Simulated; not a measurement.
A set of 12 reactions (substitution), with CCSD(T)/CBS values in kJ/mol:

```tsv
reaction	ΔE
`Cc1ccc(N(C)C)cc1` + `CNC` → `CN(C)c1ccc(N(C)C)cc1` + CH₄	1.8
`CC(=C=O)CCl` + `[SiH3][TeH]` → `[SiH3][Te]CCl` + `CC=C=O`	15.2
`CC(C)C(C)C` + `O[Si](O)([SiH3])Br` → `CO[Si](O)([SiH3])Br` + `CCC(C)C`	54.6
`[InH2][CH]1C[SiH2]1` + CH₃NH₂ → `CNC1C[SiH2]1` + `[InH3]`	70.2
`CCC(=O)O` + `CCO` → `CCOC(=O)CC` + H₂O	-17.3
`CCCCCCCCC` + CH₃OH → `CCCCOC` + `CCCCC`	18.3
`CO[SiH](C)[SeH]` + `C[CH2][Al]([OH])[SH]` → `C[CH2][Al]([SH])[O]C` + `CO[SiH2][SeH]`	120.2
`CCBr` + `OB(O)O` → `CCOB(O)O` + HBr	35.3
`CCCC(C)O` + `[NH2][AlH2]` → `C[NH][AlH2]` + `CCC(C)O`	42.8
`CC(C)[SiH]` + HBr → `CC(C)Br` + `[SiH2]`	23.0
`CCC` + `OCS[SiH3]` → `COCS[SiH3]` + `CC`	33.6
`COCF` + `O=CO` → `COCOC=O` + H–F	2.2
```

Program: an electronic-structure code. Geometries: PBE0-D4/def2-TZVP. ΔE: electronic, gas phase. CCSD(T)/CBS adds triple-zeta CCSD(T) − MP2 to the extrapolated MP2 energy (def2 sets, frozen cores). This one scheme is used for every species. DFT in def2-TZVPP. B3LYP here is the variant with VWN-RPA as its local correlation; programs differ in this. def2 core potentials past Kr. For Br, In, Se, Te outer-core shells are correlated without core-valence functions, which leaves a few kJ/mol of doubt a bond. Scalar relativity is left out up to krypton. One conformer a species, not always the lowest.

(1) Give the mean, mean absolute and largest difference (level minus CCSD(T)/CBS, kJ/mol) for: PBE-D4, r2SCAN-D4, B3LYP-D4, ωB97X-V, PBE, r2SCAN, PBE0, B3LYP, CCSD/def2-TZVPP, CCSD(T)/def2-TZVPP, HF/def2-QZVPP, SCS-MP2/def2-QZVPP, HF/CBS(def2), CCSD/CBS(def2). (An estimate is asked.)

The largest T1 diagnostic in the set is 0.016, for `O=CO` (customary mark 0.02).

CCSD(T)/CBS is a level of theory with its own doubt, and the functionals carry their triple-zeta basis error, so these figures describe this set and don't rank the functionals.

Results:

(1) The calculation gave: 
| level | mean | mean absolute | largest |
| --- | --- | --- | --- |
| PBE-D4 | -0.6 | 7.8 | 19.5 |
| r2SCAN-D4 | -0.3 | 7.0 | 15.1 |
| B3LYP-D4 | -4.1 | 7.7 | -16.5 |
| ωB97X-V | -2.4 | 7.0 | -18.4 |
| PBE | -0.1 | 8.7 | 17.0 |
| r2SCAN | 0.0 | 7.2 | 14.5 |
| PBE0 | 0.6 | 7.6 | 14.0 |
| B3LYP | -3.5 | 10.4 | -21.3 |
| CCSD/def2-TZVPP | -1.3 | 4.7 | -8.4 |
| CCSD(T)/def2-TZVPP | -1.1 | 3.0 | 6.6 |
| HF/def2-QZVPP | -6.1 | 16.6 | -29.6 |
| SCS-MP2/def2-QZVPP | -0.4 | 1.7 | -3.7 |
| HF/CBS(def2) | -6.1 | 16.6 | -29.4 |
| CCSD/CBS(def2) | -0.2 | 2.1 | 5.2 |

Wall-clock times of runs on species here (2 to 29 atoms): PBE-D4/def2-TZVPP single point (47 runs), 0.2 to 20 s each on 2 to 4 threads, plus one NVIDIA H100 GPU for 14 of the runs; r2SCAN-D4/def2-TZVPP single point (47 runs), 0.45 to 22 s each on 2 to 4 threads, plus one NVIDIA H100 GPU for 14 of the runs; MP2/def2-QZVPP single point (36 runs), 3.4 to 51 s each on 2 to 4 threads, plus one NVIDIA H100 GPU for 14 of the runs; PBE0-D4/def2-TZVP vibrational analysis (30 runs), 0.8 s to 3.9 min each on 2 to 4 threads, plus one NVIDIA H100 GPU for one of the runs. They ran on various AMD EPYC, Arm Neoverse and Intel Xeon processors (where recorded). Some hosts and some GPUs were shared, and the program was a development build.
